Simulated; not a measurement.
Reaction (substitution at a C–N bond): `CN(N)c1ccccc1` + `BN[SiH2][SiH3]` → `BN([SiH2][SiH3])c1ccccc1` + `CNN`

Program: an electronic-structure code. Geometries: PBE0-D4/def2-TZVP. ΔE: electronic, gas phase. CCSD(T)/CBS adds triple-zeta CCSD(T) − MP2 to the extrapolated MP2 energy (def2 sets, frozen cores). DFT in def2-TZVPP. B3LYP here is the variant with VWN-RPA as its local correlation; programs differ in this. One conformer a species, not always the lowest.

`CN(N)c1ccccc1`:

Cartesian coordinates in Å:
```
C -1.627 1.755 0.695
N -1.165 0.398 0.836
N -2.173 -0.517 1.132
C -0.038 -0.024 0.155
C 0.815 0.895 -0.472
C 1.958 0.466 -1.123
C 2.289 -0.879 -1.181
C 1.446 -1.795 -0.571
C 0.299 -1.383 0.086
H -1.879 2.015 -0.344
H -0.872 2.459 1.051
H -2.517 1.863 1.309
H -2.371 -1.108 0.327
H -1.880 -1.115 1.896
H 0.585 1.952 -0.455
H 2.597 1.202 -1.598
H 3.184 -1.207 -1.695
H 1.680 -2.853 -0.604
H -0.332 -2.125 0.558
```

`BN[SiH2][SiH3]`:

Z-matrix (Å, degrees):
```
Si
N 1 1.751
Si 1 2.344 2 111.0
H 1 1.490 2 109.6 3 120.2
H 1 1.483 2 107.1 3 -121.4
B 2 1.399 1 126.8 3 114.5
H 2 1.011 1 116.5 3 -63.9
H 3 1.488 1 110.6 2 -63.2
H 3 1.488 1 110.5 2 176.0
H 3 1.490 1 109.9 2 56.4
H 6 1.198 2 119.0 1 1.3
H 6 1.198 2 119.6 1 -178.7
```

`BN([SiH2][SiH3])c1ccccc1`:

```xyz
22

B    -0.648   -2.459   -1.056
N    -0.654   -1.086   -0.764
Si   -2.118   -0.108   -0.946
Si   -2.364    1.283    0.926
C     0.498   -0.417   -0.268
C     0.890    0.802   -0.813
C     1.997    1.469   -0.312
C     2.726    0.927    0.734
C     2.337   -0.288    1.279
C     1.226   -0.954    0.788
H    -1.659   -2.969   -1.441
H     0.362   -3.086   -0.923
H    -2.054    0.721   -2.183
H    -3.256   -1.049   -1.083
H    -2.088    0.511    2.167
H    -3.768    1.777    0.971
H    -1.453    2.455    0.869
H     0.336    1.220   -1.647
H     2.293    2.416   -0.750
H     3.592    1.448    1.125
H     2.895   -0.718    2.103
H     0.908   -1.893    1.225
```

`CNN`:

Z-matrix (Å, degrees):
```
C
N 1 1.445
H 1 1.093 2 108.8
H 1 1.102 2 114.0 3 121.0
H 1 1.091 2 109.0 3 -118.4
N 2 1.412 1 110.6 3 -178.7
H 2 1.015 1 109.7 3 -55.4
H 6 1.017 2 112.5 1 83.6
H 6 1.011 2 108.7 1 -156.0
```

```
      level  ΔE (kJ/mol)
      B3LYP         34.1
HF/def2-SVP         32.8
```

(1) What does CCSD(T)/CBS give? (Best estimate.)

Largest T1 diagnostic among the species: 0.013.

## Answers

(1) The program gave: +18.2 kJ/mol. The listed levels differ from it by 15.9, 14.6 kJ/mol.

In def2-TZVPP, CCSD(T) changes the Hartree–Fock value by −7.0 kJ/mol (the triples alone add −0.5 kJ/mol) and MP2 changes it by −7.6 kJ/mol. From BLYP to BHLYP (50 % exact exchange), in def2-TZVPP and without D4, ΔE moves by −4.6 kJ/mol.

CCSD(T)/CBS has its own doubt, a few kJ/mol and more with outer-core shells, so smaller differences from it don't rank the levels.

Wall times of runs on species here (9 to 22 atoms): PBE0-D4/def2-TZVPP single point (4 runs), 1.9 to 7 s each on 2 to 4 threads, plus one NVIDIA H100 GPU for 2 of the runs; CCSD(T)/def2-SVP single point (4 runs), 1.5 to 5.5 s each on 2 to 4 threads, plus one NVIDIA H100 GPU for 2 of the runs; PBE0-D4/def2-TZVP relaxation (4 runs), 13 to 34 s each on 2 to 4 threads, plus one NVIDIA H100 GPU for 2 of the runs; CCSD(T)/def2-TZVPP single point (4 runs), 31 to 89 s each on 2 to 4 threads, plus one NVIDIA H100 GPU for 2 of the runs; PBE0-D4/def2-TZVP vibrational analysis (2 runs), 61 s to 2 min each on 2 to 4 threads. They ran on AMD EPYC 7R13 or Arm Neoverse V2 (where recorded). Some hosts and some GPUs were shared, so the times are rough. The program was a development build.
